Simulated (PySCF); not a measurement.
Order these species by their calculated properties.

Each SMILES stands for a single optimised conformer of the isolated species, non-relativistic unless stated. Electronic properties by PySCF.

The conformers computed, where there is a choice (atom-mapped SMILES and torsion angles):
- `[O:1]=[C:2]=[P:3][c:4]1[cH:5][cH:6][cH:7][n:8][cH:9]1`: C2–P3–C4–C5 180°
- `[CH2:1]=[CH:2][CH2:3][C@@H:4]1[CH2:5][CH2:6][S:7]1`: C1–C2–C3–C4 119°, C2–C3–C4–C5 -68°
- `[CH3:1][O:2][c:3]1[cH:4][cH:5][c:6]([F:7])[cH:8][cH:9]1`: C1–O2–C3–C4 180°
- `[F:1][Si@H:2]([PH2:3])[Si:4]([F:5])([F:6])[F:7]`: F1–Si2–Si4–F5 46°, H–P3–Si2–F1 -137°, H–P3–Si2–F1 130°

The conformers of `C1=C[C@H]2CC[C@@H]1C2` aren't listed.

Task: Rank by electronic spatial extent ⟨r²⟩ about the centre of nuclear charge, highest first (wB97X-D/def2-SVPD at GFN2-xTB geometries).
A. `C=CC[C@@H]1CCS1`
B. `C=C1CC/C1=C/C`
C. `O=C=PC1=CC=CN=C1`
D. `COc1ccc(F)cc1`
E. `C=C1CC/C1=C\C`
F. `CC1=CCC=CC1`

Result: C (1442 bohr²), D (1320 bohr²), A (1122 bohr²), E (873 bohr²), B (837 bohr²), F (773 bohr²).

Task: Rank by dipole moment, highest first (wB97X-D/def2-SVPD at GFN2-xTB geometries).
A. `O=C=PC1=CC=CN=C1`
B. `C=CC[C@@H]1CCS1`
C. `C1(CC/C1=C\C)=C`
D. `F[Si@H](P)[Si](F)(F)F`
E. `CC1=CCC=CC1`

Result: D (3.07 D), A (2.53 D), B (1.92 D), C (0.64 D), E (0.22 D).

Task: By how much do the two ends of that ranking differ?

Result: By 2.85 D, between `F[Si@H](P)[Si](F)(F)F` and `CC1=CCC=CC1`.

Task: Rank by lowest triplet excitation (Tamm–Dancoff), lowest first (TDA wB97X-D/def2-SVPD at GFN2-xTB geometries).
A. `O=C=Pc1cccnc1`
B. `C1=C[C@H]2CC[C@@H]1C2`
C. `F[Si](F)([Si@H](F)P)F`
D. `CC1=CCC=CC1`
E. `COc1ccc(F)cc1`
F. `C=C1CC/C1=C\C`

Result: A (2.24 eV), F (3.05 eV), E (4.05 eV), B (4.30 eV), D (4.49 eV), C (5.15 eV).

Task: Rank by lowest singlet excitation, highest first (TDDFT wB97X-D/def2-SVPD at GFN2-xTB geometries).
A. `C(C[C@H]1SCC1)=C`
B. `c1c(P=C=O)cccn1`
C. `C1=C[C@H]2CC[C@@H]1C2`
D. `F[Si@H](P)[Si](F)(F)F`
E. `CC1=CCC=CC1`
F. `C=C1CC/C1=C\C`

Result: C (6.71 eV), E (6.24 eV), D (6.00 eV), F (5.22 eV), A (4.57 eV), B (2.54 eV).

Task: By how much do the two ends of that ranking differ?

Result: By 4.17 eV, between `C1=C[C@H]2CC[C@@H]1C2` and `O=C=Pc1cccnc1`.

Task: Rank by smallest rotational constant, lowest first (GFN2-xTB).
A. `C1(/C(CC1)=C\C)=C`
B. `O=C=Pc1cccnc1`
C. `COC1=CC=C(F)C=C1`
D. `C=CC[C@@H]1CCS1`
E. `C=C1CC/C1=C\C`
F. `CC1=CCC=CC1`

Result: B (0.723 GHz), C (0.818 GHz), D (1.072 GHz), E (1.437 GHz), A (1.512 GHz), F (1.662 GHz).

Task: By how much do the two ends of that ranking differ?

Result: By 0.939 GHz, between `CC1=CCC=CC1` and `O=C=Pc1cccnc1`.

Task: Rank by HOMO–LUMO gap, highest first (wB97X-D/def2-SVPD at GFN2-xTB geometries).
A. `C=CC[C@@H]1CCS1`
B. `C1C(=CCC=C1)C`
C. `C=C1CC/C1=C\C`
D. `[Si](F)(F)(F)[Si@@H](P)F`
E. `COc1ccc(F)cc1`

Result: B (10.70 eV), D (10.24 eV), A (9.57 eV), E (9.43 eV), C (8.92 eV).

Task: By how much do the two ends of that ranking differ?

Result: By 1.78 eV, between `CC1=CCC=CC1` and `C=C1CC/C1=C\C`.

Time and hardware: 8 timed runs behind this (TDDFT wB97X-D/def2-SVPD; inputs of 10 to 17 atoms) took 32 s to 1.9 min of wall time each (median 52 s), on one thread of Arm Neoverse V1 or Intel Xeon at 2.7 GHz (where recorded). Some hosts were shared with other jobs.
